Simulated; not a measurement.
Reactions of CH$_{6}$FGaOSi, SMILES `O[SiH]([GaH2])CF`.

Calculated with an electronic-structure code (gas phase, PBE0-D4/def2-TZVP geometries, no zero-point term in ΔE). CCSD(T)/CBS adds triple-zeta CCSD(T) − MP2 to the extrapolated MP2 energy (def2 sets, frozen cores). This one scheme is used for every species. DFT in def2-TZVPP. B3LYP here is the variant with VWN-RPA as its local correlation; programs differ in this. For Br, Ga outer-core shells are correlated without core-valence functions, which leaves a few kJ/mol of doubt a bond. Scalar relativity is left out up to krypton. One conformer a species, not always the lowest.

```json
{"reaction": "`O[SiH]([GaH2])CF` + CH₃OH → `CO[SiH](O)[GaH2]` + fluoromethane", "CCSD/CBS(def2) (eV)": "-1.30", "PBE-D4 (eV)": "-1.13", "B3LYP-D4 (eV)": "-1.29", "CCSD(T)/CBS(def2) (eV)": "-1.27"}
{"reaction": "`O[SiH]([GaH2])CF` + H–F → `O[SiH](F)CF` + `[GaH3]`", "CCSD/CBS(def2) (eV)": "-1.53", "PBE-D4 (eV)": "-1.29", "B3LYP-D4 (eV)": "-1.52", "CCSD(T)/CBS(def2) (eV)": "-1.47"}
{"reaction": "`O[SiH]([GaH2])CF` + `BC(C)[SiH3]` → `C[C@@H]([SiH3])B[Si@@H](O)[GaH2]` + fluoromethane", "CCSD/CBS(def2) (eV)": "-0.14", "PBE-D4 (eV)": "-0.35", "B3LYP-D4 (eV)": "-0.20", "CCSD(T)/CBS(def2) (eV)": "-0.20"}
{"reaction": "`O[SiH]([GaH2])CF` + HCl → `O[SiH](Cl)CF` + `[GaH3]`", "CCSD/CBS(def2) (eV)": "-1.05", "PBE-D4 (eV)": "-0.90", "B3LYP-D4 (eV)": "-1.03", "CCSD(T)/CBS(def2) (eV)": "-1.02"}
{"reaction": "`O[SiH]([GaH2])CF` + H₂ → `FC[SiH2][GaH2]` + H₂O", "CCSD/CBS(def2) (eV)": "0.59", "PBE-D4 (eV)": "0.58", "B3LYP-D4 (eV)": "0.65", "CCSD(T)/CBS(def2) (eV)": "0.61"}
{"reaction": "`O[SiH]([GaH2])CF` + `[AlH2][NH][SiH2]Br` → `O[SiH]([AlH2])CF` + `[GaH2][NH][SiH2]Br`", "CCSD/CBS(def2) (eV)": "0.68", "PBE-D4 (eV)": "0.65", "B3LYP-D4 (eV)": "0.72", "CCSD(T)/CBS(def2) (eV)": "0.68"}
{"reaction": "`O[SiH]([GaH2])CF` + CH₄ → `C[SiH](O)[GaH2]` + fluoromethane", "CCSD/CBS(def2) (eV)": "-0.10", "PBE-D4 (eV)": "0.00", "B3LYP-D4 (eV)": "-0.04", "CCSD(T)/CBS(def2) (eV)": "-0.07"}
{"reaction": "`O[SiH]([GaH2])CF` + `CC([SiH3])BCl` → `C[C@@H]([SiH3])B[Si@@H](O)[GaH2]` + `FCCl`", "CCSD/CBS(def2) (eV)": "1.50", "PBE-D4 (eV)": "1.22", "B3LYP-D4 (eV)": "1.42", "CCSD(T)/CBS(def2) (eV)": "1.44"}
{"reaction": "`O[SiH]([GaH2])CF` + H₂O → `O[SiH](O)CF` + `[GaH3]`", "CCSD/CBS(def2) (eV)": "-1.06", "PBE-D4 (eV)": "-0.84", "B3LYP-D4 (eV)": "-1.04", "CCSD(T)/CBS(def2) (eV)": "-1.01"}
{"reaction": "`O[SiH]([GaH2])CF` + `C=NBF` → `C=N[SiH](O)[GaH2]` + `FBCF`", "CCSD/CBS(def2) (eV)": "0.28", "PBE-D4 (eV)": "0.46", "B3LYP-D4 (eV)": "0.38", "CCSD(T)/CBS(def2) (eV)": "0.30"}
```

Largest T1 diagnostic: 0.014, for `C[C@@H]([SiH3])B[Si@@H](O)[GaH2]`.

Wall times of runs on species here (2 to 19 atoms): PBE-D4/def2-TZVPP single point (25 runs), 0.1 to 9 s each on 2 to 4 threads, plus one NVIDIA H100 GPU for 2 of the runs; B3LYP-D4/def2-TZVPP single point (25 runs), 0.1 to 11 s each on 2 to 4 threads, plus one NVIDIA H100 GPU for 2 of the runs; CCSD(T)/def2-TZVPP single point (25 runs), 0.1 s to 12 min each on 2 to 4 threads, plus one NVIDIA H100 GPU for 3 of the runs; PBE0-D4/def2-TZVP vibrational analysis (20 runs), 0.15 s to 4.6 min each on 2 to 4 threads, plus one NVIDIA H100 GPU for 2 of the runs. They ran on various AMD EPYC, Arm Neoverse and Intel Xeon processors (where recorded). Some hosts and some GPUs were shared, and the program was a development build.
